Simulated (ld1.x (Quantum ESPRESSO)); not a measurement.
Hg: ultrasoft pseudisation with PBEsol, scalar-relativistic reference atom.

ld1.x (Quantum ESPRESSO) 7.5 input, shortened:

```
&input
   title='Hg', zed=80., rel=1, dft='PBESOL', iswitch=3,
   config='[Xe] 4f14 5d10 6s1 6p0'
 /
 &inputp
   pseudotype=3, tm=.true., lloc=-1, rcloc=0.95,
   nlcc=.false.,
   which_augfun='PSQ', rmatch_augfun_nc=.true.
 /
8
5S  1  0   2.00   0.00  1.40  1.55  0.0
6S  2  0   1.00   0.00  1.40  1.55  0.0
5P  2  1   6.00   0.00  1.35  1.50  0.0
6P  3  1   0.00   0.00  1.35  1.50  0.0
5D  3  2  10.00   0.00  1.05  1.30  0.0
5D  3  2   0.00  -0.15  1.05  1.30  0.0
4F  4  3  14.00   0.00  0.65  0.80  0.0
4F  4  3   0.00  -6.75  0.65  0.80  0.0
 &test
   configts(1)='4f14 5s2 5p6 5d10 6s1 6p0'
 /
```

**Question.** Is a potential produced?

**Answer.** No. ld1.x (Quantum ESPRESSO) 7.5 stopped with "compute_chi: chi too large beyond r_c": the function χ = (ε − T − V_loc)φ does not vanish beyond the cutoff radius.

The calculation behind this lasted 0.12 s of wall time on one thread (processor not recorded).
